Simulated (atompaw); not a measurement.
## Scattering properties, PAW (atompaw) potential for uranium

```json
{
 "Element": "U",
 "Generator": "atompaw 4.2.0.5",
 "Type": "PAW",
 "Functional": "PBE",
 "Relativity": "scalar-relativistic",
 "Frozen core": "[Xe] 4f14 5d10",
 "Valence charge": "14",
 "Reference configuration": "5f3 6s2 6p6 6d1 7s2 7p0",
 "Partial waves": "6s (bound): rc 1.85 bohr; 7s (bound): rc 3.00 bohr; 6p (bound): rc 3.00 bohr; 7p (bound, empty): rc 3.00 bohr; 6d (bound): rc 3.00 bohr; 6d channel at 0.25 Ry: rc 3.00 bohr; 5f (bound): rc 3.00 bohr; 5f channel at 0.75 Ry: rc 1.35 bohr",
 "Local potential": "vpsmatchnc scheme with l = 4 at 0 Ry, radius 2.60 bohr",
 "Core correction": "smooth core density matched at 2.60 bohr",
 "Augmentation charge": "besselshape compensation charge, radius 2.85 bohr; PAW radius 3.00 bohr; waves and projectors: custom polynom vanderbiltortho"
}
```

The phase is arctan(r·u′/u) with u = r·R(r), unwrapped; energies in Ry, scanned from -6 to 5 Ry. A pole is an energy at which the radial function vanishes at the test radius. The pseudo phase is shifted by a multiple of π to meet the all-electron one at the reference energy, and phase errors are pseudo minus all-electron; the curves can meet again beyond the range given. Levels narrower than the energy grid can be missing from the lists of poles. n/a: not evaluated, since a narrow level or a reset projector energy made the automatic matching unsafe.

```
channel  radius (bohr)  reference energy (Ry)  poles, all-electron  poles, pseudo  unbroken range about the reference energy with phases within 0.05 rad  phase error 1 Ry above the reference energy (rad)
      s           3.01                  -0.31          -3.46, 2.53    -3.46, 2.53                                                                    n/a                                                n/a
      p           3.01                  -0.08          -1.46, 4.33    -1.46, 2.88                                                              below 1.2                                             -0.010
      d           3.01                  -0.17                 0.89           0.89                                                              below 3.0                                             -0.000
      f           3.01                  -0.25          -0.12, 3.97    -0.12, 4.43                                                              below 4.6                                             +0.000
```

Note: ghost state, extra bound levels that the all-electron valence spectrum of the same l lacks: s at -17.3 eV. A true bound ghost makes a file unfit for plane-wave use.

Phases in the s channel:

| E (Ry) | all-electron | pseudo |
| --- | --- | --- |
| -6.00 | 1.418 | 4.559 |
| -5.52 | 1.409 | 4.550 |
| -5.04 | 1.397 | 4.538 |
| -4.56 | 1.380 | 4.521 |
| -4.08 | 1.347 | 4.487 |
| -3.60 | 0.681 | 3.815 |
| -3.12 | -1.731 | 1.409 |
| -2.64 | -1.780 | 1.359 |
| -2.16 | -1.821 | 1.316 |
| -1.68 | -1.874 | 1.259 |
| -1.20 | -1.958 | -1.919 |
| -0.72 | -2.126 | -2.124 |
| -0.24 | -2.594 | -2.594 |
| 0.24 | -3.724 | -3.715 |
| 0.72 | -4.319 | -4.311 |
| 1.20 | -4.521 | -4.516 |
| 1.68 | -4.618 | -4.614 |
| 2.16 | -4.678 | -4.676 |
| 2.64 | -4.722 | -4.722 |
| 3.12 | -4.759 | -4.762 |
| 3.60 | -4.795 | -4.804 |
| 4.08 | -4.835 | -4.856 |
| 4.56 | -4.887 | -4.938 |

The phases are scanned on a grid, which can step over a narrow ghost, so a range of agreement may be shorter than given.

Run time: the atompaw run behind this took 19 s of wall time on one thread (processor not recorded).
